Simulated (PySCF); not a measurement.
Several orderings of computed values.

Each SMILES stands for a single optimised conformer of the isolated species, non-relativistic unless stated; the electronic structure was computed with PySCF and density fitting.

The conformers computed, where there is a choice (atom-mapped SMILES and torsion angles):
- `[CH2:1]=[C:2]([F:3])[S@:4]([CH3:5])=[O:6]`: C1–C2–S4–C5 111°
- `[CH:1]#[C:2][Si:3]1([N:4]([CH3:5])[CH3:6])[SiH2:7][SiH2:8][SiH2:9]1`: C2–Si3–N4–C5 -37°
- `[CH3:1][CH2:2][CH2:3][CH2:4][P@:5](=[O:6])([O-:7])[C:8]([F:9])([F:10])[F:11]`: C1–C2–C3–C4 180°, C2–C3–C4–P5 180°, C3–C4–P5–O6 69°, C4–P5–C8–F9 60°
- `[CH3:1][O:2][c+:3]1[cH:4][cH:5][cH:6][cH:7][c:8]([CH3:9])[cH:10]1`: C1–O2–C3–C4 0°
- `[CH2-:1][CH:2][c:3]1[cH:4][cH:5][cH:6][n:7]1[SiH2:8][F:9]`: C1–C2–C3–C4 -8°, C6–N7–Si8–F9 -113°
- `[CH3:1][CH2:2][Si@@:3]([CH3:4])([OH:5])[SH:6]`: C1–C2–Si3–C4 -60°, H–O5–Si3–C2 61°, H–S6–Si3–C2 180°
- `[CH3:1][O:2][CH2:3][CH2:4][C:5]([CH3:6])=[S:7]`: C1–O2–C3–C4 -176°, O2–C3–C4–C5 70°, C3–C4–C5–C6 -85°
- `[CH3:1][CH2:2][n:3]1[cH:4][c:5]([SiH3:6])[n:7][n:8]1`: C1–C2–N3–C4 -74°
- `[CH3:1][CH:2]([CH3:3])[c:4]1[cH:5][cH:6][cH:7][c:8]([F:9])[p:10]1`: C1–C2–C4–C5 -118°
- `[N:1]#[C:2][CH2:3][C:4]1=[C:5]([CH2:6][CH2:7][OH:8])[SiH2:9][SiH2:10]1`: C2–C3–C4–C5 66°, C4–C5–C6–C7 149°, C5–C6–C7–O8 -177°, H–O8–C7–C6 -56°
- `[CH3:1][CH2:2][c:3]1[cH:4][c:5]([S:6][CH3:7])[n:8][n:9][n:10]1`: C1–C2–C3–C4 -85°, C4–C5–S6–C7 -179°
- `[CH3:1][CH2:2][O:3]/[C:4](=[CH:5]/[SiH3:6])[SiH2:7][CH2:8][Cl:9]`: C1–C2–O3–C4 180°, C2–O3–C4–C5 0°, O3–C4–Si7–C8 -73°, C4–Si7–C8–Cl9 -64°

The conformers of `CCCC[PH2+]CCP` aren't listed.

(1) Rank by smallest rotational constant, lowest first (GFN2-xTB).
A. `CN([Si]1(C#C)[SiH2][SiH2][SiH2]1)C`
B. `C=C(F)[S@](C)=O`
C. `[CH2-][CH]c1cccn1[SiH2]F` [radical]
D. `CC[Si@@](C)(O)S`
E. `COCCC(C)=S`
F. `CO[c+]1ccccc(C)c1`
G. `[C-]#[N+]C(F)(F)F`
H. `CCCC[P@](=O)([O-])C(F)(F)F`

(2) By how much do the two ends of that ranking differ?

(3) Rank by lowest triplet excitation (Tamm–Dancoff), highest first (TDA B3LYP/def2-SVPD at GFN2-xTB geometries).
A. `COCCC(C)=S`
B. `C(#N)C(F)(F)F`
C. `[C-]#[N+]C(F)(F)F`
D. `CCn1cc([SiH3])nn1`

(4) Rank by HOMO–LUMO gap, highest first (PBE0/pcSseg-1 at GFN2-xTB geometries).
A. `c1ccc(C)c[c+](OC)c1`
B. `O=[S@](C(=C)F)C`
C. `CC(C)c1cccc(F)p1`
D. `CCC1=CC(SC)=NN=N1`
E. `N#CCC1=C(CCO)[SiH2][SiH2]1`
F. `CCO/C(=C/[SiH3])[SiH2]CCl`

(5) Give the two extremes of that set in kcal/mol.

(6) Rank by dipole moment, lowest first (PBE0/pcSseg-1 at GFN2-xTB geometries).
A. `CCO/C(=C/[SiH3])[SiH2]CCl`
B. `[S@](C)(=O)C(F)=C`
C. `C#C[Si]1(N(C)C)[SiH2][SiH2][SiH2]1`
D. `CCc1cc(SC)nnn1`
E. `N#CCC1=C(CCO)[SiH2][SiH2]1`

(7) By how much do the two ends of that ranking differ?

(8) Rank by HOMO energy, lowest first (PBE0/pcSseg-1 at GFN2-xTB geometries).
A. `C#C[Si]1(N(C)C)[SiH2][SiH2][SiH2]1`
B. `CCO/C(=C/[SiH3])[SiH2]CCl`
C. `CCCC[PH2+]CCP`
D. `C=C(F)[S@](C)=O`
E. `[SiH2]1C(=C(CC#N)[SiH2]1)CCO`
F. `CO[c+]1ccccc(C)c1`

(9) Rank by electronic spatial extent ⟨r²⟩ about the centre of nuclear charge, highest first (B3LYP/def2-SVPD at GFN2-xTB geometries).
A. `CCn1cc([SiH3])nn1`
B. `COCCC(C)=S`
C. `[C-]#[N+]C(F)(F)F`
D. `N#CC(F)(F)F`

(10) Give the two extremes of that set in Å².

Answers

(1) H (0.441 GHz), A (0.556 GHz), F (0.701 GHz), C (0.768 GHz), E (1.041 GHz), D (1.338 GHz), B (1.911 GHz), G (3.214 GHz).

(2) By 2.773 GHz, between `[C-]#[N+]C(F)(F)F` and `CCCC[P@](=O)([O-])C(F)(F)F`.

(3) B (6.28 eV), C (5.33 eV), D (4.66 eV), A (2.11 eV).

(4) E (6.90 eV), B (6.73 eV), F (6.41 eV), C (5.43 eV), D (5.25 eV), A (5.04 eV).

(5) `CO[c+]1ccccc(C)c1`: 116 kcal/mol; `N#CCC1=C(CCO)[SiH2][SiH2]1`: 159 kcal/mol.

(6) C (1.36 D), B (2.27 D), A (2.62 D), E (2.88 D), D (3.66 D).

(7) By 2.30 D, between `CCc1cc(SC)nnn1` and `C#C[Si]1(N(C)C)[SiH2][SiH2][SiH2]1`.

(8) F (-12.13 eV), C (-11.51 eV), E (-7.80 eV), D (-7.17 eV), B (-6.97 eV), A (-6.17 eV).

(9) A (1463 bohr²), B (1201 bohr²), D (449 bohr²), C (424 bohr²).

(10) `[C-]#[N+]C(F)(F)F`: 119 Å²; `CCn1cc([SiH3])nn1`: 410 Å².

Time and hardware: 15 timed runs behind this (inputs of 6 to 25 atoms) needed 7.6 s to 5.1 min of wall time each (median 62 s), on one thread of various AMD EPYC, Arm Neoverse and Intel Xeon processors (where recorded). For example: TDDFT B3LYP/def2-SVPD (4 runs, 6 to 17 atoms), 9.4 to 55 s each; PBE0/pcSseg-1 NMR shielding (9 runs, 11 to 25 atoms), 7.6 s to 2.7 min each. The times give a sense of scale, and aren't a controlled comparison. Some hosts were shared with other jobs.
